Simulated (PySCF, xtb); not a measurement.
In(F)2(OH)(OH2) (F2H3InO2), SMILES O.[OH][In]([F])[F] (of its parts, which are bonded in the computed structure), neutral, multiplicity 1.

GFN2-xTB (xtb) at its own geometry gives an orbital gap of 3.55 eV and a dipole moment of 4.28 D.

Coordinates come from a r2SCAN-D4/def2-SVP optimisation. The structure was generated by enumeration; whether it is a known compound was not checked. The def2 effective core potentials stand for the cores of In; spin–orbit coupling is left out. Other conformers were not sampled.

Q: What does B3LYP/def2-TZVP run with PySCF give? (Estimate from the structure and the level; the computed values follow.)

A: gap 6.23 eV (levels -8.78 and -2.55 eV), dipole 3.23 D.
